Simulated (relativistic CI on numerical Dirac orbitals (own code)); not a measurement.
## Energy levels of Ts XLVI

Calculated at this level of theory: Dirac-Coulomb-Breit CI, separate exchange-only KLI orbitals for each configuration, model QED (radiative potential, 1s self-energy scaled to tabulated hydrogen-like ionisation energies up to Z = 110 and extrapolated), unscaled Slater integrals (own radial code, finite nucleus).

CI space (outside the closed core [Kr] 4d10 4f14): 5s2 5p6 5d4, 5s2 5p6 5d3 5f, 5s2 5p5 5d5, 5s2 5p6 5d3 5g, 5s2 5p6 5d3 6s, 5s2 5p5 5d4 5f, 5s 5p6 5d5, 5s2 5p6 5d2 5f 6s, 5s2 5p5 5d4 5g, 5s2 5p6 5d3 6p, 5s 5p6 5d4 5f, 5s2 5p6 5d2 5f 5g, 5s2 5p6 5d3 6d, 5s2 5p6 5d3 7s, 5s2 5p6 5d3 6g, 5s2 5p6 5d3 7p, 5s2 5p6 5d3 7d, 5s 5p6 5d4 6s, 5s2 5p6 5d3 8s, 5s2 5p6 5d2 6s2, 5s2 5p6 5d 5f 6s2, 5s2 5p6 5d 5g 6s2, 5s2 5p5 5d2 5f 6s2, 5p6 5d6, 5p5 5d7, 5p5 5d6 5f. Double excitations out of closed p, d and f shells are left out; levels of such configurations are missing from the list, as are those of other unlisted configurations, and high levels can miss mixing partners. These lack a partner that the ground configuration has and come out too high: 5s2 5p5 5d4 5g.

The lowest level is 5s2 5p6 5d4 3P_0, with 61 % of that term; Hund's rules for 5s2 5p6 5d4 give 5D with J = 0, of which the calculation keeps J, while another term leads.

| No. | Configuration | Term | J | E (cm⁻¹) | % | Next component (%) | jj configuration (%) |
| --- | --- | --- | --- | --- | --- | --- | --- |
| 1 | 5s2 5p6 5d4 | 3P | 0 | 0 | 61 | 23 5D | 5d3/2^4 (99) |
| 2 | 5s2 5p6 5d4 | 5D | 1 | 391823 | 53 | 47 3P | 5d3/2^3 5d5/2 (99) |
| 3 | 5s2 5p6 5d4 | 3F | 4 | 429484 | 27 | 26 1G | 5d3/2^3 5d5/2 (99) |
| 4 | 5s2 5p6 5d4 | 5D | 2 | 440662 | 23 | 21 1D | 5d3/2^3 5d5/2 (98) |
| 5 | 5s2 5p6 5d4 | 3F | 3 | 448450 | 31 | 20 3G | 5d3/2^3 5d5/2 (99) |
| 6 | 5s2 5p6 5d4 | 5D | 2 | 809204 | 61 | 15 3P | 5d3/2^2 5d5/2^2 (98) |
| 7 | 5s2 5p6 5d4 | 5D | 0 | 812509 | 67 | 24 1S | 5d3/2^2 5d5/2^2 (99) |
| 8 | 5s2 5p6 5d4 | 3H | 4 | 821573 | 40 | 31 5D | 5d3/2^2 5d5/2^2 (99) |
| 9 | 5s2 5p6 5d4 | 5D | 3 | 825681 | 47 | 26 3G | 5d3/2^2 5d5/2^2 (98) |
| 10 | 5s2 5p6 5d4 | 3H | 5 | 837332 | 65 | 34 3G | 5d3/2^2 5d5/2^2 (99) |
| 11 | 5s2 5p6 5d4 | 1I | 6 | 847812 | 57 | 43 3H | 5d3/2^2 5d5/2^2 (99) |
| 12 | 5s2 5p6 5d4 | 3D | 1 | 854189 | 46 | 37 3P | 5d3/2^2 5d5/2^2 (99) |
| 13 | 5s2 5p6 5d4 | 3F | 3 | 860466 | 45 | 24 3G | 5d3/2^2 5d5/2^2 (99) |
| 14 | 5s2 5p6 5d4 | 3G | 4 | 866158 | 50 | 42 1G | 5d3/2^2 5d5/2^2 (99) |
| 15 | 5s2 5p6 5d4 | 3F | 2 | 870708 | 34 | 29 3P | 5d3/2^2 5d5/2^2 (99) |
| 16 | 5s2 5p6 5d4 | 3F | 2 | 911721 | 54 | 29 3P | 5d3/2^2 5d5/2^2 (99) |
| 17 | 5s2 5p6 5d4 | 3F | 4 | 922536 | 64 | 31 1G | 5d3/2^2 5d5/2^2 (99) |
| 18 | 5s2 5p6 5d4 | 1D | 2 | 964814 | 53 | 20 3P | 5d3/2^2 5d5/2^2 (98) |
| 19 | 5s2 5p6 5d4 | 1S | 0 | 1020988 | 59 | 40 3P | 5d3/2^2 5d5/2^2 (97) |
| 20 | 5s2 5p6 5d4 | 5D | 4 | 1242530 | 44 | 23 3H | 5d3/2 5d5/2^3 (99) |
| 21 | 5s2 5p6 5d4 | 5D | 3 | 1245624 | 38 | 37 3F | 5d3/2 5d5/2^3 (99) |
| 22 | 5s2 5p6 5d4 | 3D | 1 | 1262407 | 42 | 30 3P | 5d3/2 5d5/2^3 (99) |
| 23 | 5s2 5p6 5d4 | 3G | 5 | 1266601 | 65 | 34 3H | 5d3/2 5d5/2^3 (99) |
| 24 | 5s2 5p6 5d4 | 3H | 6 | 1268593 | 57 | 43 1I | 5d3/2 5d5/2^3 (99) |
| 25 | 5s2 5p6 5d4 | 3F | 2 | 1291638 | 45 | 34 3P | 5d3/2 5d5/2^3 (99) |
| 26 | 5s2 5p6 5d4 | 3D | 3 | 1297148 | 35 | 29 1F | 5d3/2 5d5/2^3 (99) |
| 27 | 5s2 5p6 5d4 | 1S | 0 | 1317841 | 63 | 31 3P | 5d3/2 5d5/2^3 (96) |
| 28 | 5s2 5p6 5d4 | 3P | 1 | 1340843 | 85 | 11 3D | 5d3/2 5d5/2^3 (99) |
| 29 | 5s2 5p6 5d4 | 3F | 3 | 1342319 | 63 | 32 1F | 5d3/2 5d5/2^3 (99) |
| 30 | 5s2 5p6 5d4 | 1G | 4 | 1344990 | 60 | 25 3F | 5d3/2 5d5/2^3 (99) |
| 31 | 5s2 5p6 5d4 | 1D | 2 | 1353112 | 49 | 27 3P | 5d3/2 5d5/2^3 (97) |
| 32 | 5s2 5p6 5d4 | 3F | 4 | 1698019 | 45 | 20 1G | 5d5/2^4 (99) |
| 33 | 5s2 5p6 5d4 | 1D | 2 | 1725464 | 28 | 27 3P | 5d5/2^4 (99) |
| 34 | 5s2 5p6 5d4 | 3P | 0 | 1801710 | 58 | 37 1S | 5d5/2^4 (98) |
| 35 | 5s2 5p5 5d5 | 3F° | 4 | 1912542 | 30 | 26 5D° | 5p3/2^3 5d5/2 (97) |
| 36 | 5s2 5p5 5d5 | 3P° | 2 | 1932513 | 23 | 18 3D° | 5p3/2^3 5d5/2 (98) |
| 37 | 5s2 5p5 5d5 | 3D° | 3 | 1971206 | 30 | 17 5P° | 5p3/2^3 5d5/2 (97) |
| 38 | 5s2 5p5 5d5 | 3D° | 1 | 2024610 | 30 | 16 3P° | 5p3/2^3 5d5/2 (79) |
| 39 | 5s2 5p6 5d3 5f | 3H° | 4 | 2250691 | 40 | 28 5I° | 5d3/2^3 5f5/2 (96) |
| 40 | 5s2 5p6 5d3 5f | 3F° | 2 | 2265408 | 36 | 16 3D° | 5d3/2^3 5f5/2 (95) |
| 41 | 5s2 5p5 5d5 | 7P° | 4 | 2287752 | 32 | 21 5D° | 5p3/2^3 5d3/2^3 5d5/2^2 (95) |
| 42 | 5s2 5p6 5d3 5f | 3G° | 3 | 2299450 | 37 | 21 5H° | 5d3/2^3 5f5/2 (93) |
| 43 | 5s2 5p5 5d5 | 5P° | 2 | 2312363 | 17 | 12 3F° | 5p3/2^3 5d3/2^3 5d5/2^2 (81) |
| 44 | 5s2 5p5 5d5 | 5P° | 3 | 2315676 | 21 | 20 3F° | 5p3/2^3 5d3/2^3 5d5/2^2 (97) |
| 45 | 5s2 5p5 5d5 | 5F° | 5 | 2318321 | 32 | 28 5G° | 5p3/2^3 5d3/2^3 5d5/2^2 (98) |
| 46 | 5s2 5p5 5d5 | 3H° | 6 | 2324411 | 39 | 30 5G° | 5p3/2^3 5d3/2^3 5d5/2^2 (98) |
| 47 | 5s2 5p5 5d5 | 5D° | 3 | 2327537 | 23 | 18 5F° | 5p3/2^3 5d3/2^3 5d5/2^2 (88) |
| 48 | 5s2 5p5 5d5 | 5P° | 1 | 2330032 | 30 | 29 3P° | 5p3/2^3 5d3/2^3 5d5/2^2 (98) |
| 49 | 5s2 5p5 5d5 | 3F° | 4 | 2335479 | 39 | 13 1G° | 5p3/2^3 5d3/2^3 5d5/2^2 (92) |
| 50 | 5s2 5p5 5d5 | 3P° | 2 | 2336523 | 26 | 13 1D° | 5p3/2^3 5d3/2^3 5d5/2^2 (87) |
| 51 | 5s2 5p5 5d5 | 3I° | 7 | 2345991 | 47 | 30 5H° | 5p3/2^3 5d3/2^3 5d5/2^2 (99) |
| 52 | 5s2 5p5 5d5 | 3G° | 5 | 2349654 | 27 | 15 3H° | 5p3/2^3 5d3/2^3 5d5/2^2 (71) |
| 53 | 5s2 5p5 5d5 | 3F° | 4 | 2352343 | 25 | 14 5F° | 5p3/2^3 5d3/2^3 5d5/2^2 (89) |
| 54 | 5s2 5p5 5d5 | 3F° | 3 | 2367730 | 27 | 22 3D° | 5p3/2^3 5d3/2^3 5d5/2^2 (92) |
| 55 | 5s2 5p5 5d5 | 3G° | 4 | 2377679 | 26 | 23 3F° | 5p3/2^3 5d3/2^3 5d5/2^2 (98) |
| 56 | 5s2 5p5 5d5 | 3H° | 6 | 2381210 | 45 | 21 1I° | 5p3/2^3 5d3/2^3 5d5/2^2 (99) |
| 57 | 5s2 5p5 5d5 | 3G° | 5 | 2383954 | 33 | 28 3H° | 5p3/2^3 5d3/2^3 5d5/2^2 (97) |
| 58 | 5s2 5p5 5d5 | 3F° | 2 | 2389337 | 25 | 24 3D° | 5p3/2^3 5d3/2^3 5d5/2^2 (95) |
| 59 | 5s2 5p5 5d5 | 3D° | 1 | 2399204 | 38 | 21 1P° | 5p3/2^3 5d3/2^3 5d5/2^2 (96) |
| 60 | 5s2 5p5 5d5 | 3P° | 0 | 2412529 | 42 | 41 5D° | 5p3/2^3 5d3/2^3 5d5/2^2 (82) |
| 61 | 5s2 5p5 5d5 | 3F° | 2 | 2412908 | 26 | 19 1D° | 5p3/2^3 5d3/2^3 5d5/2^2 (93) |
| 62 | 5s2 5p5 5d5 | 5D° | 3 | 2414441 | 16 | 12 3G° | 5p3/2^3 5d3/2^3 5d5/2^2 (75) |
| 63 | 5s2 5p5 5d5 | 3F° | 4 | 2432567 | 28 | 19 3G° | 5p3/2^3 5d3/2^3 5d5/2^2 (69) |
| 64 | 5s2 5p5 5d5 | 5F° | 1 | 2437652 | 19 | 17 3P° | 5p3/2^3 5d3/2^3 5d5/2^2 (77) |
| 65 | 5s2 5p5 5d5 | 3G° | 5 | 2440395 | 38 | 16 1H° | 5p3/2^3 5d3/2^3 5d5/2^2 (81) |
| 66 | 5s2 5p5 5d5 | 3D° | 2 | 2441179 | 38 | 16 3P° | 5p3/2^3 5d3/2^3 5d5/2^2 (93) |
| 67 | 5s2 5p5 5d5 | 3D° | 2 | 2458156 | 15 | 14 5F° | 5p3/2^3 5d3/2^3 5d5/2^2 (46) |
| 68 | 5s2 5p6 5d3 5f | 3H° | 5 | 2472200 | 18 | 11 5s2 5p5 5d5 3G° | 5d3/2^3 5f7/2 (44) |
| 69 | 5s2 5p5 5d5 | 3H° | 4 | 2472635 | 17 | 17 1G° | 5p3/2^3 5d3/2^3 5d5/2^2 (69) |
| 70 | 5s2 5p5 5d5 | 3G° | 3 | 2473735 | 17 | 15 3F° | 5p3/2^3 5d3/2^3 5d5/2^2 (58) |

Energies count from the lowest computed level; ° marks odd parity. Filled j subshells are mostly left out of the jj labels.

The mean weight of the leading LS term, summed over parents, in these 70 levels is 39 %, and that of the leading jj configuration (from the same eigenvectors) 92 %, so jj coupling describes them better and the LS labels are nominal.

At this charge energies of transitions that change n are usually good to better than 1 %, and those within a shell (Δn = 0) to a few per cent.

LS names give the leading component of a level, which can be under half, so a name can repeat, a term be missing and a line seem to break the LS rules.

Run time: the run behind this took 18 s (wall time) on one thread of Arm Neoverse V1. The host was shared, so the time is rough.
